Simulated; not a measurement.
Two structures of C3H11ClSi, singlet, reached by relaxing down either side of one saddle point (PBE0-D4/def2-TZVP). Energies are electronic, without zero-point energy. Basis: def2-TZVPP and def2-QZVPP; cores frozen in the correlated methods. Extrapolation: Hartree–Fock as exp(−7.88 √X), correlation as X^−2.97. First:

```tsv
atom	x (Å)	y (Å)	z (Å)
Si1	0.0503	-0.2702	-0.0951
H2	1.5431	-0.4744	-0.1210
C3	-0.7360	-1.8627	-0.6798
C4	-0.3492	1.1501	-1.2424
C5	-0.4390	0.1271	1.6643
H6	2.5202	0.9192	0.4093
Cl7	3.0607	2.0180	0.8188
H8	-1.8261	-1.7752	-0.6825
H9	-0.4682	-2.6978	-0.0280
H10	-0.4170	-2.1112	-1.6948
H11	0.1548	2.0655	-0.9228
H12	-0.0362	0.9324	-2.2664
H13	-1.4252	1.3452	-1.2544
H14	0.0629	1.0319	2.0158
H15	-1.5178	0.2911	1.7369
H16	-0.1772	-0.6890	2.3422
```

Second:

Si1  (-0.076, 0.398, 0.136)
H2  (3.379, -2.573, -0.785)
C3  (-0.228, -1.351, -0.484)
C4  (-0.764, 1.620, -1.089)
C5  (-0.854, 0.599, 1.815)
H6  (3.165, -1.895, -0.557)
Cl7  (1.954, 0.810, 0.343)
H8  (-1.282, -1.619, -0.611)
H9  (0.220, -2.057, 0.219)
H10  (0.272, -1.471, -1.447)
H11  (-0.628, 2.645, -0.737)
H12  (-0.267, 1.524, -2.057)
H13  (-1.835, 1.449, -1.237)
H14  (-0.719, 1.616, 2.189)
H15  (-1.928, 0.394, 1.765)
H16  (-0.409, -0.090, 2.536)
(Å)

**Question.** Which bonds change from the first to the second?

**Answer.** C₃H₁₀Si (C[SiH](C)C) + HCl → C₃H₉ClSi (C[Si](C)(C)Cl) + H₂; bonds formed: Si1–Cl7, H2–H6; bonds broken: Si1–H2, H6–Cl7.

**Question.** Give the saddle point's structure and its height above each. (To be estimated.)

**Answer.** The calculation gives: 1.462 eV above the first and 2.393 eV above the second (CCSD(T) at an estimated basis limit (MP2 extrapolated from triple and quadruple zeta, plus CCSD(T) − MP2 in triple zeta)).
```
16
angstrom
Si 0.1322 0.0315 0.0156
H 1.6315 -0.8767 -0.2522
C -0.5803 -1.6053 -0.5841
C -0.2752 1.2920 -1.2805
C -0.3703 0.2135 1.7901
H 1.9751 -0.1364 0.0187
Cl 2.1706 1.5458 0.6107
H -1.6734 -1.5290 -0.5919
H -0.3122 -2.4390 0.0698
H -0.2598 -1.8489 -1.6006
H -0.2683 2.2969 -0.8602
H 0.4726 1.2640 -2.0759
H -1.2512 1.0668 -1.7219
H -0.3562 1.2607 2.0899
H -1.3664 -0.2141 1.9388
H 0.3313 -0.3219 2.4338
```

The T1 diagnostic stays at or below 0.011.

For scale, one of the runs: CCSD(T)/def2-TZVPP, 331 basis functions, launched by `dft run in.yaml --threads 8 --pin off --events-out ev --progress --plain --max-ram 19148MiB`. The run took 3.6 min on 8 CPU threads of an Intel Xeon (shared host), with 14 GiB of host memory at its peak.
